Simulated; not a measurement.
`C[O][Ga]([NH2])[F]` + `C=[C](S)[GeH3]` → `[NH2][Ga]([F])[GeH3]` + `C=C(S)OC`  (formal exchange of groups at a Ga–O bond)

Program: an electronic-structure code. Geometries: PBE0-D4/def2-TZVP. ΔE: electronic, gas phase. CBS: MP2 limit from def2 TZ/QZ plus the TZ coupled-cluster correction, frozen cores. Functionals use def2-TZVPP. B3LYP here is the variant with VWN-RPA as its local correlation; programs differ in this. For Ga, Ge outer-core shells are correlated without core-valence functions, which leaves a few kJ/mol of doubt a bond. Scalar relativity is left out up to krypton. Each species was taken in one conformer, which may not be the lowest.

`C[O][Ga]([NH2])[F]`:

Z-matrix (Å, degrees):
```
C
O 1 1.411
H 1 1.095 2 109.5
H 1 1.095 2 109.5 3 -118.4
H 1 1.095 2 113.1 3 120.8
Ga 2 1.764 1 122.8 3 -120.0
F 6 1.755 2 116.4 1 -0.5
N 6 1.797 2 124.2 1 175.8
H 8 1.006 6 120.0 2 166.0
H 8 1.006 6 120.6 2 18.1
```

`C=[C](S)[GeH3]`:

```xyz
10

C    -1.142   -0.045    1.243
C    -0.434    0.366    0.192
S    -0.822    1.889   -0.594
Ge    0.960   -0.746   -0.591
H    -1.932    0.556    1.683
H    -0.952   -1.011    1.697
H     0.342    2.060   -1.240
H     0.532   -1.208   -1.992
H     1.204   -1.954    0.326
H     2.244    0.093   -0.723
```

`[NH2][Ga]([F])[GeH3]`:

Z-matrix (Å, degrees):
```
Ge
Ga 1 2.417
H 1 1.536 2 110.2
H 1 1.537 2 110.7 3 120.1
H 1 1.536 2 110.1 3 -119.8
F 2 1.765 1 118.7 3 59.5
N 2 1.805 1 130.0 3 -120.5
H 7 1.005 2 124.6 1 0.1
H 7 1.006 2 122.7 1 179.9
```

`C=C(S)OC`:

```xyz
11

C     0.945    1.033   -0.446
C    -0.182    0.367   -0.703
S    -1.157    0.744   -2.118
O    -0.685   -0.669   -0.007
C     0.018   -1.047    1.157
H     1.211    1.885   -1.054
H     1.619    0.744    0.348
H    -2.330    0.412   -1.553
H    -0.561   -1.847    1.615
H     1.018   -1.414    0.909
H     0.104   -0.206    1.853
```

Is it downhill or uphill in electronic energy at CCSD(T)/CBS, and by how much? (Best estimate.)

Computed: Uphill: ΔE = +37.6 kJ/mol.

What do these levels give: PBE-D4, B3LYP-D4, ωB97X-V, B2PLYP, PBE, PBE0, B3LYP, SCS-MP2/def2-TZVPP, HF/def2-QZVPP, HF/CBS(def2), MP2/CBS(def2), CCSD/CBS(def2)? (An estimate is asked.)

Computed: PBE-D4 10.3, B3LYP-D4 22.6, ωB97X-V 26.6, B2PLYP 31.6, PBE 8.8, PBE0 14.5, B3LYP 19.8, SCS-MP2/def2-TZVPP 48.9, HF/def2-QZVPP 43.2, HF/CBS(def2) 43.4, MP2/CBS(def2) 44.6, CCSD/CBS(def2) 38.4 kJ/mol.

Largest T1 diagnostic among the species: 0.013.

From PBE to PBE0 (25 % exact exchange), in def2-TZVPP and without D4, ΔE moves by +5.7 kJ/mol.

Wall times of runs on species here (9 to 11 atoms): PBE-D4/def2-TZVPP single point (4 runs), 1.9 to 3.5 s each on 2 to 4 threads; PBE0-D4/def2-TZVPP single point (4 runs), 2.1 to 4 s each on 2 to 4 threads; wB97X-V/def2-TZVPP single point (4 runs), 6 to 9.5 s each on 2 to 4 threads; MP2/def2-QZVPP single point (4 runs), 7.5 to 22 s each on 2 to 4 threads, plus one NVIDIA H100 GPU for one of the runs; PBE0-D4/def2-TZVP vibrational analysis, 1.8 min on 4 threads; CCSD(T)/def2-TZVPP single point (4 runs), 9 s to 2.6 min each on 2 to 4 threads, plus one NVIDIA H100 GPU for one of the runs. They ran on AMD EPYC 7R13 or Arm Neoverse V2. The hosts and some GPUs were shared, so the times are rough. The program was a development build.
